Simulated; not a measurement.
Species: Pa II. Configuration: [Rn] 5f2 7s2. Calculated with a radial shooting solver on a logarithmic mesh with Libxc functionals: scalar-relativistic Kohn-Sham, HCTH/407, spin-polarised, spherical densities, finite nucleus; open shells are filled with parallel spins first (spin-orbit coupling, left out, can overturn this in heavy ions); Fermi nuclear charge, rms radius 5.6995 fm.

Radial electron density D(r) = 4 pi r^2 rho(r):

r (bohr),D(r) (e/bohr),spin D(r)
0.001965,47.89,0.0000150
0.002306,57.12,0.0000174
0.002684,66.86,0.0000196
0.00315,77.91,0.0000216
0.003697,89.46,0.0000228
0.004338,101.0,0.0000227
0.005091,111.7,0.0000205
0.005974,120.8,0.0000151
0.006955,127.1,0.00000578
0.008162,130.6,-0.00000992
0.009578,130.5,-0.0000335
0.01124,127.0,-0.0000669
0.01319,121.7,-0.000113
0.01548,116.8,-0.000174
0.01816,115.3,-0.000258
0.02115,119.6,-0.000369
0.02482,131.2,-0.000540
0.02912,148.4,-0.000804
0.03417,166.0,-0.00121
0.0401,177.1,-0.00181
0.04706,176.2,-0.00252
0.05479,164.7,-0.00296
0.0643,148.9,-0.00214
0.07545,141.0,0.00225
0.08854,148.0,0.0143
0.1039,163.7,0.0395
0.1219,171.1,0.0835
0.142,158.4,0.145
0.1666,129.7,0.222
0.1955,107.0,0.294
0.2294,106.2,0.331
0.2692,118.8,0.304
0.3159,120.8,0.209
0.3678,102.1,0.0864
0.4316,71.74,-0.00257
0.5065,49.13,0.0373
0.5944,40.22,0.263
0.6975,36.97,0.653
0.8185,31.27,1.09
0.9605,23.05,1.43
1.118,16.40,1.54
1.312,12.13,1.44
1.54,9.437,1.16
1.807,6.942,0.815
2.121,4.518,0.505
2.489,2.669,0.282
2.897,1.638,0.148
3.4,1.074,0.0641
3.99,0.7157,0.0184
4.682,0.4207,-0.000205
5.494,0.2082,-0.00327
6.448,0.08224,-0.00196
7.506,0.02361,-0.000874
8.809,0.004077,-0.000267
10.34,0.0004575,-0.0000459

D(r) has 4 maxima, at r = 0.00877, 0.0431, 0.120, 0.296 bohr, and minima at 0.0176, 0.0761, 0.212 bohr, inside which lie 1.84, 10.87, 30.06 electrons.

The run behind this took 0.42 s on one thread (processor not recorded).
